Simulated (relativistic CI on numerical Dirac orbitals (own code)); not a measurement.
## Slater and spin-orbit integrals, Rn33+

Calculated at this level of theory: Dirac-Coulomb-Breit CI, KLI orbitals optimised for each configuration, model QED, unscaled Slater integrals (own radial code, finite nucleus).

Slater integrals F^k, G^k are unscaled and averaged over j, outside the closed core [Ar] 3d10 4p6 4d10; ζ comes from projecting the Hamiltonian with its Breit term on Σ l·s of the shell.

- 4s²4f⁷: F^2(4f,4f) = 295370, F^4(4f,4f) = 192490, F^6(4f,4f) = 140750, ζ(4f) = 19705 cm⁻¹; <r>(4f) = 0.3549, <r^2>(4f) = 0.1443 (bohr units).
- 4s²4f⁶5s: F^2(4f,4f) = 297930, F^4(4f,4f) = 194270, F^6(4f,4f) = 142080, ζ(4f) = 20095, G^3(4f,5s) = 40386 cm⁻¹; <r>(4f) = 0.3523, <r^2>(4f) = 0.1422, <r>(5s) = 0.637, <r^2>(5s) = 0.4525 (bohr units).
- 4s²4f⁵5s²: F^2(4f,4f) = 300670, F^4(4f,4f) = 196170, F^6(4f,4f) = 143520, ζ(4f) = 20488 cm⁻¹; <r>(4f) = 0.3496, <r^2>(4f) = 0.1399 (bohr units).

Averages of the first 5 configurations, taken without configuration mixing, which lowers the lowest level and can move excited configurations by several eV; other configurations of the list can lie among them:

```
Configuration  Parity  States  Average energy above the lowest level (eV)
       4s²4f⁷     odd    3432                                        40.8
     4s²4f⁶5s    even    6006                                       247.6
    4s²4f⁵5s²     odd    2002                                       467.2
        4s4f⁸    even    6006                                       918.2
          4f⁹     odd    2002                                      1798.7
```

Timing: the calculation behind this took 1.3 s on one thread (processor not recorded).
